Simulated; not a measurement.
Which isomer of CH4BeGe gives these data?

These gas-phase data were calculated for one isomer of CH4BeGe at PBE0-D4/def2-TZVP (harmonic, unscaled wavenumbers; equilibrium rotational constants with average atomic masses):

- rotational constants: 11.26, 6.935, 4.407 GHz
- all wavenumbers above 1500 cm⁻¹: 3142, 3101, 3027, 2068
- dipole moment: 0.87 D (PBE0/def2-TZVPD)

Candidates:

(1) `[BeH][Ge][CH3]`, a singlet
(2) `[BeH][CH2][GeH]`, a singlet

Assign the data to one candidate and say why.

Candidate (1). 3 modes lie between 2750 and 3290 cm⁻¹, one for each C–H bond, while (2) has 2.

The same quantities for all candidates:

|  | rotational constants (GHz) | wavenumbers above 1500 cm⁻¹ | dipole (D) | E above the lowest, PBE0-D4/def2-TZVP (kcal/mol) |
| --- | --- | --- | --- | --- |
| (1) | 11.26, 6.935, 4.407 | 3142, 3101, 3027, 2068 | 0.87 | 10.7 |
| (2) | 28.29, 4.414, 4.052 | 3115, 3018, 2137, 1878 | 1.20 | 0.0 |

Each candidate is one conformer. Programs: an electronic-structure code.

Cost: 6 timed runs behind this (inputs of 7 atoms) needed 3 to 61 s of wall time each (median 25 s), on 2 threads of Arm Neoverse V1. The hosts were shared, so the times are rough. The program was a development build.
